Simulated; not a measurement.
Relaxation of [ZrCl2(OH)]+ (multiplicity 3). Method: B3LYP (VWN5)/def2-TZVP with def2 ECPs, unrestricted.

Input:
```yaml
crystal:
  periodic: [false, false, false]
  atoms:
    - { symbol: Zr, position_ang: [-0.5644, 0.5238, 0.3344] }
    - { symbol: Cl, position_ang: [-1.8037, -1.1792, -0.4848] }
    - { symbol: Cl, position_ang: [-0.4101, 1.7457, -1.5254] }
    - { symbol: O, position_ang: [1.0603, -0.2431, 0.6809] }
    - { symbol: H, position_ang: [1.7179, -0.8472, 0.9949] }
basis:
  gaussian: { orbitals: def2-TZVP }
hamiltonian:
  xc: b3lyp5
total_charge: 1
magnetization:
  spin_polarized: true
  initial_magnetization: 2
relax:
  f_tol: 0.004
  max_steps: 150
  escape_saddle: false
```

Output:

```
[...]
relax step   3: F+E_penalty+E_count = -28381.01821566 eV  Δ(F+E_penalty+E_count) = -9.211e-2 eV  max|allowed force component| = 1.050e0 eV/Å  Δτ_max = 0.1991 Å  (79 SCF iters, accepted)
these checks for a lower state are left out or cut short: starts, cluster_reference, orbital_swaps, neighbouring_geometries, increment
integrals: 0.08 GiB planned
1076 factors; their error is unknown
mean field: 0.90 GiB planned
mean field evaluation 96: about -28381.1547 eV, gradient 1.4e-5 eV
mean field -28381.15473445 eV, -1042.9881990536 hartree, gradient 1.7e-5 eV, S^2 2.007628; 0 other end points of the search recorded, 0 dependent functions left out
the calculation of the forces begins
reference -28381.15500206 eV, -1042.9882088879 hartree; 28, 26 occupied and 123, 125 virtual orbitals, 1076 factors
relax step   4: F+E_penalty+E_count = -28381.15473445 eV  Δ(F+E_penalty+E_count) = -1.365e-1 eV  max|allowed force component| = 3.217e-1 eV/Å  Δτ_max = 0.1955 Å  (74 SCF iters, accepted)
these checks for a lower state are left out or cut short: starts, cluster_reference, orbital_swaps, neighbouring_geometries, increment
integrals: 0.08 GiB planned
1076 factors; their error is unknown
mean field: 0.91 GiB planned
mean field -28381.22326634 eV, -1042.9907175541 hartree, gradient 1.5e-5 eV, S^2 2.006196; 0 other end points of the search recorded, 0 dependent functions left out
the calculation of the forces begins
reference -28381.22353037 eV, -1042.9907272567 hartree; 28, 26 occupied and 123, 125 virtual orbitals, 1076 factors
relax step   5: F+E_penalty+E_count = -28381.22326634 eV  Δ(F+E_penalty+E_count) = -6.853e-2 eV  max|allowed force component| = 2.953e-1 eV/Å  Δτ_max = 0.1950 Å  (70 SCF iters, accepted)
these checks for a lower state are left out or cut short: starts, cluster_reference, orbital_swaps, neighbouring_geometries, increment
integrals: 0.08 GiB planned
1076 factors; their error is unknown
mean field: 0.91 GiB planned
mean field -28381.23103620 eV, -1042.9910030909 hartree, gradient 1.4e-5 eV, S^2 2.006341; 0 other end points of the search recorded, 0 dependent functions left out
the calculation of the forces begins
reference -28381.23130081 eV, -1042.9910128154 hartree; 28, 26 occupied and 123, 125 virtual orbitals, 1076 factors
relax step   6: F+E_penalty+E_count = -28381.23103620 eV  Δ(F+E_penalty+E_count) = -7.770e-3 eV  max|allowed force component| = 1.713e-1 eV/Å  Δτ_max = 0.0555 Å  (69 SCF iters, accepted)
these checks for a lower state are left out or cut short: starts, cluster_reference, orbital_swaps, neighbouring_geometries, increment
integrals: 0.08 GiB planned
1076 factors; their error is unknown
mean field: 0.91 GiB planned
mean field evaluation 128: about -28381.2304 eV, gradient 1.4e-3 eV
mean field -28381.23044237 eV, -1042.9909812680 hartree, gradient 3.7e-6 eV, S^2 2.006201; 0 other end points of the search recorded, 0 dependent functions left out
the calculation of the forces begins
reference -28381.23070668 eV, -1042.9909909813 hartree; 28, 26 occupied and 123, 125 virtual orbitals, 1076 factors
relax step   7: F+E_penalty+E_count = -28381.23044237 eV  Δ(F+E_penalty+E_count) = +5.938e-4 eV  max|allowed force component| = 5.101e-1 eV/Å  Δτ_max = 0.1503 Å  (70 SCF iters, rejected (line search))
these checks for a lower state are left out or cut short: starts, cluster_reference, orbital_swaps, neighbouring_geometries, increment
integrals: 0.08 GiB planned
1076 factors; their error is unknown
mean field: 0.91 GiB planned
mean field -28381.24318885 eV, -1042.9914496928 hartree, gradient 1.4e-5 eV, S^2 2.006305; 0 other end points of the search recorded, 0 dependent functions left out
the calculation of the forces begins
reference -28381.24345363 eV, -1042.9914594231 hartree; 28, 26 occupied and 123, 125 virtual orbitals, 1076 factors
relax step   8: F+E_penalty+E_count = -28381.24318885 eV  Δ(F+E_penalty+E_count) = -1.215e-2 eV  max|allowed force component| = 3.866e-2 eV/Å  Δτ_max = 0.0752 Å  (68 SCF iters, accepted)
these checks for a lower state are left out or cut short: starts, cluster_reference, orbital_swaps, neighbouring_geometries, increment
integrals: 0.08 GiB planned
1076 factors; their error is unknown
mean field: 0.91 GiB planned
mean field -28381.24469171 eV, -1042.9915049219 hartree, gradient 1.3e-5 eV, S^2 2.006324; 0 other end points of the search recorded, 0 dependent functions left out
the calculation of the forces begins
reference -28381.24495634 eV, -1042.9915146466 hartree; 28, 26 occupied and 123, 125 virtual orbitals, 1076 factors
relax step   9: F+E_penalty+E_count = -28381.24469171 eV  Δ(F+E_penalty+E_count) = -1.503e-3 eV  max|allowed force component| = 3.422e-2 eV/Å  Δτ_max = 0.0383 Å  (66 SCF iters, accepted)
these checks for a lower state are left out or cut short: starts, cluster_reference, orbital_swaps, neighbouring_geometries, increment
integrals: 0.08 GiB planned
1076 factors; their error is unknown
mean field: 0.90 GiB planned
mean field evaluation 160: about -28381.2452 eV, gradient 1.2e-1 eV
mean field -28381.24527045 eV, -1042.9915261902 hartree, gradient 8.2e-6 eV, S^2 2.006386; 0 other end points of the search recorded, 0 dependent functions left out
the calculation of the forces begins
reference -28381.24553488 eV, -1042.9915359076 hartree; 28, 26 occupied and 123, 125 virtual orbitals, 1076 factors
relax step  10: F+E_penalty+E_count = -28381.24527045 eV  Δ(F+E_penalty+E_count) = -5.787e-4 eV  max|allowed force component| = 6.006e-2 eV/Å  Δτ_max = 0.0289 Å  (64 SCF iters, accepted)
these checks for a lower state are left out or cut short: starts, cluster_reference, orbital_swaps, neighbouring_geometries, increment
integrals: 0.08 GiB planned
1076 factors; their error is unknown
mean field: 0.90 GiB planned
mean field -28381.24556830 eV, -1042.9915371359 hartree, gradient 8.6e-6 eV, S^2 2.006438; 0 other end points of the search recorded, 0 dependent functions left out
the calculation of the forces begins
reference -28381.24583251 eV, -1042.9915468454 hartree; 28, 26 occupied and 123, 125 virtual orbitals, 1076 factors
relax step  11: F+E_penalty+E_count = -28381.24556830 eV  Δ(F+E_penalty+E_count) = -2.978e-4 eV  max|allowed force component| = 3.656e-3 eV/Å  Δτ_max = 0.0259 Å  (65 SCF iters, accepted)
these checks for a lower state are left out or cut short: starts, cluster_reference, orbital_swaps, neighbouring_geometries, increment
integrals: 0.08 GiB planned
1076 factors; their error is unknown
mean field: 0.90 GiB planned
mean field -28381.24555010 eV, -1042.9915364670 hartree, gradient 1.5e-5 eV, S^2 2.006468; 0 other end points of the search recorded, 0 dependent functions left out
the calculation of the forces begins
reference -28381.24581430 eV, -1042.9915461761 hartree; 28, 26 occupied and 123, 125 virtual orbitals, 1076 factors
relax step  12: F+E_penalty+E_count = -28381.24555010 eV  Δ(F+E_penalty+E_count) = +1.820e-5 eV  max|allowed force component| = 4.536e-2 eV/Å  Δτ_max = 0.0113 Å  (68 SCF iters, rejected (line search))
these checks for a lower state are left out or cut short: starts, cluster_reference, orbital_swaps, neighbouring_geometries, increment
integrals: 0.08 GiB planned
1076 factors; their error is unknown
mean field: 0.90 GiB planned
mean field evaluation 192: about -28381.1666 eV, gradient 6.6e-4 eV
mean field -28381.24558715 eV, -1042.9915378286 hartree, gradient 1.4e-5 eV, S^2 2.006449; 0 other end points of the search recorded, 0 dependent functions left out
the calculation of the forces begins
reference -28381.24585134 eV, -1042.9915475373 hartree; 28, 26 occupied and 123, 125 virtual orbitals, 1076 factors
relax step  13: F+E_penalty+E_count = -28381.24558715 eV  Δ(F+E_penalty+E_count) = -1.885e-5 eV  max|allowed force component| = 1.242e-3 eV/Å  Δτ_max = 0.0055 Å  (68 SCF iters, accepted)
integrals: 0.08 GiB planned
1076 factors; their error is unknown
mean field: 0.90 GiB planned
mean field evaluation 224: about -28381.1823 eV, gradient 1.5e0 eV
mean field -28381.24558715 eV, -1042.9915378286 hartree, gradient 1.4e-5 eV, S^2 2.006449; 7 other end points of the search recorded, 0 dependent functions left out
the calculation of the forces begins
reference -28381.24585134 eV, -1042.9915475373 hartree; 28, 26 occupied and 123, 125 virtual orbitals, 1076 factors
Total energy: -28381.24585134 eV, -1042.9915475373 hartree
Atom 0 at    -0.359191     0.344793     0.390650 Å, force    -0.000364    -0.000704    -0.001242 eV/Å
Atom 1 at    -2.163471    -0.761114    -0.882585 Å, force     0.000454     0.000553     0.000629 eV/Å
Atom 2 at    -0.849478     1.546251    -1.710605 Å, force    -0.000045     0.000035     0.000347 eV/Å
Atom 3 at     1.261064    -0.352829     1.017593 Å, force     0.000056    -0.000292    -0.000139 eV/Å
Atom 4 at     2.111076    -0.777102     1.184947 Å, force    -0.000101     0.000408     0.000405 eV/Å
Dipole moment:     0.382028     0.027384     0.682922 e Å
```

Vibrations at the relaxed geometry, end of the output:

```
1076 factors; their error is unknown
mean field: 0.90 GiB planned
mean field evaluation 224: about -28381.2456 eV, gradient 2.3e-6 eV
mean field -28381.24557434 eV, -1042.9915373577 hartree, gradient 2.3e-6 eV, S^2 2.006449; 0 other end points of the search recorded, 0 dependent functions left out
the calculation of the forces begins
reference -28381.24583913 eV, -1042.9915470887 hartree; 28, 26 occupied and 123, 125 virtual orbitals, 1076 factors
Total energy: -28381.24584693 eV, -1042.9915473753 hartree
Atom 0 at    -0.359191     0.344793     0.390650 Å, force    -0.000331    -0.000637    -0.001149 eV/Å
Atom 1 at    -2.163471    -0.761114    -0.882585 Å, force     0.000462     0.000564     0.000574 eV/Å
Atom 2 at    -0.849479     1.546251    -1.710605 Å, force    -0.000105     0.000011     0.000303 eV/Å
Atom 3 at     1.261064    -0.352829     1.017593 Å, force     0.000078    -0.000348    -0.000134 eV/Å
Atom 4 at     2.111076    -0.777102     1.184947 Å, force    -0.000104     0.000410     0.000405 eV/Å
Dipole moment:     0.382027     0.027385     0.682920 e Å
Vibrations: 46.49 72.70 146.80 261.77 343.25 435.41 440.28 780.28 3821.53 cm⁻¹, zero-point energy 0.393557 eV
```

Outcome: the intended bonds are there, in a shape that is pyramidal, angles summing to 328°; minimum. Spin–orbit coupling is left out, which matters for heavy atoms. At this level the state lies 77.0 kcal/mol above the end found at multiplicity 1. <S²> = 2.01. Bonds are judged by distance (1.2 times the sum of covalent radii, 1.32 for bridging hydrogen, 1.5 where pieces are held stiffly; atoms across a flat four-ring of two O, N, S or halogen bridges, and doubly bridged s-block atoms, are not joined).
